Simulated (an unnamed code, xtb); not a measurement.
Gas-phase reaction R1 → 5 P1, each structure at its B3LYP-D3(BJ)/def2-TZVP stationary point, reached from a drawn start (curvature not checked).
P1: H2O (SMILES O), charge 0, multiplicity 1.
R1, H10O5 (SMILES O.O.O.O.O) (charge 0, multiplicity 1):
```xyz
15

O      2.28513    -0.03891    -0.02224
H      1.73966     0.78476    -0.07134
H      2.97411     0.13572     0.62518
O      0.73162     2.16590    -0.11031
H     -0.22007     1.91238    -0.01851
H      0.78524     2.70103    -0.90790
O     -1.84017     1.37325     0.04559
H     -1.89158     0.39217    -0.07030
H     -2.35518     1.57782     0.83157
O     -1.87165    -1.30927    -0.21441
H     -0.95837    -1.66684    -0.08757
H     -2.18911    -1.67855    -1.04388
O      0.65580    -2.20094     0.09276
H      1.29821    -1.45091     0.06057
H      0.85636    -2.69762     0.89128
```

P less R. No zero-point or thermal terms. One arrangement of each flexible species, with no search for the lowest. No counterpoise correction.

Run with the unnamed code (Gaussian orbitals); xtb for the GFN methods. No computed number here is a measurement.

### Question
One of these levels gives 38.39 kcal/mol for the reaction energy. Which one is it?
A. B3LYP/def2-TZVPPD
B. GFN1-xTB
C. PBE/def2-TZVPPD
D. HF/aug-cc-pVDZ

### Answer
C, PBE/def2-TZVPPD. The others give 30.59 (GFN1-xTB), 23.29 (HF/aug-cc-pVDZ), 34.10 (B3LYP/def2-TZVPPD)

The unnamed code is a first-principles code.
